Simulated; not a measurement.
Reactions of `C[CH]([AlH2])CO`.

Calculated with an electronic-structure code (gas phase, PBE0-D4/def2-TZVP geometries, no zero-point term in ΔE). CCSD(T)/CBS is the MP2 limit (def2-TZVPP, def2-QZVPP) plus CCSD(T) − MP2 in def2-TZVPP, frozen cores. This one scheme is used for every species, atoms too. DFT in def2-TZVPP. Open shells (•) are unrestricted, without spin–orbit coupling. Spin–orbit coupling would lower the free atoms: a little for Al, C, O. Each species was taken in one conformer, which may not be the lowest. Close contacts that the SMILES don't draw, and that count in the energies: O···Al 2.06 Å in `C[CH]([AlH2])OC=O`.

```
                                                                 reaction  CCSD(T)/CBS(def2) (eV)
`C[CH]([AlH2])CO` + `N[SiH2]O[SiH3]` → `[AlH2][NH][SiH2]O[SiH3]` + `CCCO`                   -1.34
                          `C[CH]([AlH2])CO` + H₂ → `C[CH2][AlH2]` + CH₃OH                   -0.52
    `C[CH]([AlH2])CO` + `FC1N[SiH2]1` → `F[C@H]1N[Si@@H]1[AlH2]` + `CCCO`                       ?
                               `C[CH]([AlH2])CO` → Al• + 3 C• + 9 H• + O•                   52.09
                 `C[CH]([AlH2])CO` + `O=CO` → `C[CH]([AlH2])OC=O` + CH₃OH                    0.45
```

**Question.** Fill in the missing values. (Best estimate.)

**Answer.** The program gave: `C[CH]([AlH2])CO` + `FC1N[SiH2]1` → `F[C@H]1N[Si@@H]1[AlH2]` + `CCCO`: -0.32 eV.

Largest T1 diagnostic: 0.018, for Al•.

Wall-clock times of runs on species here (2 to 14 atoms): PBE0-D4/def2-TZVPP single point (11 runs), 0.05 to 5.5 s each on 2 to 4 threads; CCSD(T)/def2-QZVPP single point (3 runs), 0.15 s to 8 min each on 2 threads. They ran on various AMD EPYC, Arm Neoverse and Intel Xeon processors (where recorded). Some hosts were shared, so the times are rough. The program was a development build.
